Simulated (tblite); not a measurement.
Compound: C₇H₄ClFO.
Z-matrix (Å and degrees, GFN2-xTB geometry), rows numbered from 1:
```
O 
C   1  1.1838
F   2  1.3659  1  118.88
C   2  1.4660  1  128.87  3  -179.97
C   4  1.3960  2  117.98  1     0.10
C   5  1.3815  4  119.72  2   179.95
C   6  1.3858  5  120.34  4     0.02
C   7  1.3889  6  119.65  5     0.00
Cl  8  1.7253  7  119.58  6   179.98
C   8  1.3844  7  120.93  6    -0.00
H   5  1.0789  4  118.89  2    -0.05
H   6  1.0788  5  120.10  4  -179.99
H   7  1.0789  6  120.63  5  -180.00
H  10  1.0789  4  120.52  2     0.05
```

All values are computed: GFN2-xTB (tblite) harmonic vibrations without scaling, gas phase. Against measured fundamentals such values can be off by several per cent, at times by over 20. One conformer, not necessarily the lowest.

Harmonic wavenumbers (cm⁻¹): 48.6, 133.1, 141.0, 183.3, 283.7, 357.6, 382.7, 385.0, 459.8, 493.0, 608.6, 634.8, 669.2, 701.5, 802.2, 821.9, 880.3, 906.7, 928.9, 954.5, 1012.1, 1108.3, 1120.6, 1174.3, 1213.8, 1249.3, 1325.9, 1410.2, 1439.3, 1564.6, 1575.5, 1828.1, 3097.4, 3105.1, 3107.4, 3111.0.

A = 2198, B = 711.1, C = 537.3 MHz; mass 157.993 u (most abundant isotopes); point group Cs, symmetry number 1.

Problem. Zero-point energy?

Solution. Half the sum of the wavenumbers: 19610 cm⁻¹ = 56.07 kcal/mol.

Problem. Give the ideal-gas entropy at 298.15 K and 1 bar in the rigid-rotor, harmonic-oscillator model (classical rotation).

Solution. Translation 41.11, rotation 30.33, vibration 21.79: S = 93.2 cal/(mol K).

Problem. And Cp and H(298.15 K) − H(0)?

Solution. Cp = 33.32 cal/(mol K), of which vibrations give 25.38 (their classical limit is 36 R = 71.5); H(298.15 K) − H(0) = 5.97 kcal/mol without the zero-point energy, 3.60 from vibrations.

Problem. Blend soft modes into free rotors: weight 1/[1 + (100 cm⁻¹/ν̃)⁴] for the oscillator and the rest for a rotor with moment μB/(μ + B), μ = h/(8π²ν), B = 10⁻⁴⁴ kg m². What vibrational entropy results?

Solution. 20.44 cal/(mol K) in place of 21.79, which changes −T·S at 298.15 K by +0.40 kcal/mol.

Problem. How do the functions run with temperature in this model?

Solution. 
```json
{"T (K)": "50", "S (cal/(mol K))": "59.2", "Cp (cal/(mol K))": "11.2", "H − H(0) (kcal/mol)": "0.46", "G − H(0) (kcal/mol)": "-2.50", "ln q(vib)": "0.33"}
{"T (K)": "100", "S (cal/(mol K))": "68.3", "Cp (cal/(mol K))": "15.6", "H − H(0) (kcal/mol)": "1.13", "G − H(0) (kcal/mol)": "-5.70", "ln q(vib)": "1.10"}
{"T (K)": "373.15", "S (cal/(mol K))": "101.4", "Cp (cal/(mol K))": "39.5", "H − H(0) (kcal/mol)": "8.70", "G − H(0) (kcal/mol)": "-29.13", "ln q(vib)": "6.43"}
{"T (K)": "500", "S (cal/(mol K))": "114.2", "Cp (cal/(mol K))": "47.9", "H − H(0) (kcal/mol)": "14.27", "G − H(0) (kcal/mol)": "-42.81", "ln q(vib)": "9.07"}
{"T (K)": "750", "S (cal/(mol K))": "135.8", "Cp (cal/(mol K))": "58.6", "H − H(0) (kcal/mol)": "27.71", "G − H(0) (kcal/mol)": "-74.15", "ln q(vib)": "14.11"}
{"T (K)": "1000", "S (cal/(mol K))": "153.6", "Cp (cal/(mol K))": "64.8", "H − H(0) (kcal/mol)": "43.20", "G − H(0) (kcal/mol)": "-110.39", "ln q(vib)": "18.77"}
```

q(vib) and H(0) count from the zero-point level.

Problem. What must be added to the electronic energy to get the Gibbs energy at 298.15 K and 1 bar?

Solution. ZPE + [H(298.15 K) − H(0)] − T·S = 56.07 + 5.97 − 27.80 = 34.24 kcal/mol.

Hindered rotation and anharmonicity are outside this model. Other conformers, if any are populated, would add a mixing term that is left out.

Time and hardware: the GFN2-xTB harmonic vibrations run behind this (14 atoms in its input) took 0.83 s (wall time) on one thread of Arm Neoverse N1. The host was shared, so the time is rough.
